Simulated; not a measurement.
Spin states of [C2H5Si]+, started from a rough xTB geometry. Each multiplicity (1, 3) was relaxed separately from this start (or a copy with other small noise):

```xyz
8

C      1.9952    -0.1562     0.1943
Si     0.3023    -0.0195     0.0226
C     -1.5615     0.1100    -0.1509
H      2.4638    -0.8509     0.8581
H      2.6744     0.4926    -0.3828
H     -1.8595     1.1772    -0.3160
H     -1.9466    -0.4932    -0.9703
H     -2.0681    -0.2598     0.7450
```

Charge 1. Energies are electronic, without zero-point terms. Only these multiplicities were tried. The multiplicity alone is fixed; the spatial state is the one that the search reached.

### Question
Which multiplicity is lowest with PBE0/def2-TZVP (unrestricted), and by how much?

### Answer
Singlet < triplet. The singlet lies lowest; the triplet follows 7.6 kcal/mol above it.

```tsv
state	ΔE (kcal/mol)	<S²>	point group	bonding	Hessian
singlet	0.0	0.00	Cs	same bonds	minimum
triplet	7.6	2.00	Cs	same bonds	minimum
```

- singlet: Bonds (Å): C1–Si2 1.686, C1–H4 1.091, C1–H5 1.091, Si2–C3 1.827, C3–H6 1.097, C3–H7 1.090, C3–H8 1.097; angles (°): Si2–C1–H4 119.5, Si2–C1–H5 119.6, H4–C1–H5 115.3, C1–Si2–C3 149.5, Si2–C3–H6 107.3, Si2–C3–H7 111.9, Si2–C3–H8 107.3, H6–C3–H7 110.9 (the first ones only).
- triplet: Distances (Å): C1–Si2 1.809, C1–H4 1.090, C1–H5 1.087, Si2–C3 1.837, C3–H6 1.090, C3–H7 1.098, C3–H8 1.098; angles (°): Si2–C1–H4 121.8, Si2–C1–H5 122.0, H4–C1–H5 116.1, C1–Si2–C3 120.8, Si2–C3–H6 112.5, Si2–C3–H7 108.0, Si2–C3–H8 108.0, H6–C3–H7 109.8 (the first ones only).
